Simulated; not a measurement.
Reactions of CH6OSSi, SMILES `CS[SiH2]O`.

Computed with an electronic-structure code on PBE0-D4/def2-TZVP structures; ΔE is electronic, products minus reactants. CCSD(T)/CBS is the MP2 limit (def2-TZVPP, def2-QZVPP) plus CCSD(T) − MP2 in def2-TZVPP, frozen cores. This one scheme is used for every species. Functionals use def2-TZVPP. For Ge outer-core shells are correlated without core-valence functions, which leaves a few kJ/mol of doubt a bond. Scalar relativity is left out up to krypton. Each species was taken in one conformer, which may not be the lowest.

```json
{"reaction": "`CS[SiH2]O` + `OCF` → `COCF` + `O[SiH2]S`", "PBE0-D4 (kJ/mol)": "31", "MP2/CBS(def2) (kJ/mol)": "36", "HF/CBS(def2) (kJ/mol)": "17", "CCSD(T)/CBS(def2) (kJ/mol)": "30"}
{"reaction": "`CS[SiH2]O` + `[NH2][ZnH]` → `O[SiH2][NH][ZnH]` + CH₃SH", "PBE0-D4 (kJ/mol)": "-14", "MP2/CBS(def2) (kJ/mol)": "-17", "HF/CBS(def2) (kJ/mol)": "-37", "CCSD(T)/CBS(def2) (kJ/mol)": "-21"}
{"reaction": "`CS[SiH2]O` + H₂ → `CS[SiH3]` + H₂O", "PBE0-D4 (kJ/mol)": "75", "MP2/CBS(def2) (kJ/mol)": "86", "HF/CBS(def2) (kJ/mol)": "73", "CCSD(T)/CBS(def2) (kJ/mol)": "79"}
{"reaction": "`CS[SiH2]O` + `[F][Ge][SH]` → `C[S][Ge][F]` + `O[SiH2]S`", "PBE0-D4 (kJ/mol)": "-2", "MP2/CBS(def2) (kJ/mol)": "-1", "HF/CBS(def2) (kJ/mol)": "3", "CCSD(T)/CBS(def2) (kJ/mol)": "-1"}
{"reaction": "`CS[SiH2]O` + `OBF` → `O[SiH2]OBF` + CH₃SH", "PBE0-D4 (kJ/mol)": "-26", "MP2/CBS(def2) (kJ/mol)": "-34", "HF/CBS(def2) (kJ/mol)": "-63", "CCSD(T)/CBS(def2) (kJ/mol)": "-37"}
{"reaction": "`CS[SiH2]O` + `OC(O)F` → `O[SiH2]OC(O)F` + CH₃SH", "PBE0-D4 (kJ/mol)": "-34", "MP2/CBS(def2) (kJ/mol)": "-41", "HF/CBS(def2) (kJ/mol)": "-62", "CCSD(T)/CBS(def2) (kJ/mol)": "-44"}
{"reaction": "`CS[SiH2]O` + `O[SiH2]S` → `O[SiH2]O[SiH2]S` + CH₃SH", "PBE0-D4 (kJ/mol)": "-52", "MP2/CBS(def2) (kJ/mol)": "-58", "HF/CBS(def2) (kJ/mol)": "-81", "CCSD(T)/CBS(def2) (kJ/mol)": "-62"}
{"reaction": "`CS[SiH2]O` + `[SiH3]CS` → `O[SiH2]SC[SiH3]` + CH₃SH", "PBE0-D4 (kJ/mol)": "7", "MP2/CBS(def2) (kJ/mol)": "7", "HF/CBS(def2) (kJ/mol)": "10", "CCSD(T)/CBS(def2) (kJ/mol)": "7"}
{"reaction": "`CS[SiH2]O` + SiH₄ → `CS[SiH2][SiH3]` + H₂O", "PBE0-D4 (kJ/mol)": "83", "MP2/CBS(def2) (kJ/mol)": "101", "HF/CBS(def2) (kJ/mol)": "123", "CCSD(T)/CBS(def2) (kJ/mol)": "96"}
```

Largest T1 diagnostic: 0.016, for `[NH2][ZnH]`.

Wall times of runs on species here (2 to 13 atoms): PBE0-D4/def2-TZVPP single point (21 runs), 0.05 to 6 s each; CCSD(T)/def2-QZVPP single point (6 runs), 0.15 s to 1.9 min each; PBE0-D4/def2-TZVP relaxation (21 runs), 0.15 to 71 s each; MP2/def2-QZVPP single point (13 runs), 4.3 to 57 s each; PBE0-D4/def2-TZVP vibrational analysis (17 runs), 0.15 s to 5.7 min each; CCSD(T)/def2-TZVPP single point (19 runs), 0.1 s to 6.6 min each. They ran on 2 to 4 threads of various AMD EPYC, Arm Neoverse and Intel Xeon processors (where recorded). Some hosts were shared, and the program was a development build.
